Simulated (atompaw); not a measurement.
Fe: PAW (atompaw) pseudisation with PBEsol, scalar-relativistic reference atom.

```
Element                 : Fe (Z = 26)
Generator               : atompaw 4.2.0.5
Type                    : PAW
Functional              : PBEsol
Relativity              : scalar-relativistic
Frozen core             : [Ne]
Valence charge          : 16
Reference configuration : 3s2 3p6 3d6 4s2 4p0
Partial waves           : 3s (bound); 4s (bound); 3p (bound); 4p (bound, empty); 3d (bound); 3d channel at -0.25 Ry; 4f channel at 0.1 Ry
Local potential         : bessel scheme, radius 1.00 bohr
Core correction         : smooth core density matched at 1.20 bohr
Augmentation charge     : besselshape compensation charge, radius 1.00 bohr; PAW radius 1.35 bohr; waves and projectors: bloechl
```

All-electron outer shells of the reference configuration (PBEsol, scalar-relativistic, ld1.x):

| shell | level (eV) | outermost node (bohr) | outermost maximum (bohr) |
| --- | --- | --- | --- |
| 2s | -818.84 | 0.08 | 0.22 |
| 2p | -697.99 | – | 0.18 |
| 3s | -93.77 | 0.33 | 0.70 |
| 3p | -59.92 | 0.30 | 0.72 |
| 3d | -7.53 | – | 0.71 |
| 4s | -5.31 | 1.00 | 2.41 |
| 4p | -1.30 | 1.10 | 3.29 |

**Question.** Does the generator finish with these settings?

**Answer.** No. atompaw 4.2.0.5 stopped with "atompaw: terminating projector 1000": the iteration for the Blöchl projector did not settle.

Timing: the atompaw run behind this lasted 5.3 s of wall time on one thread (processor not recorded).
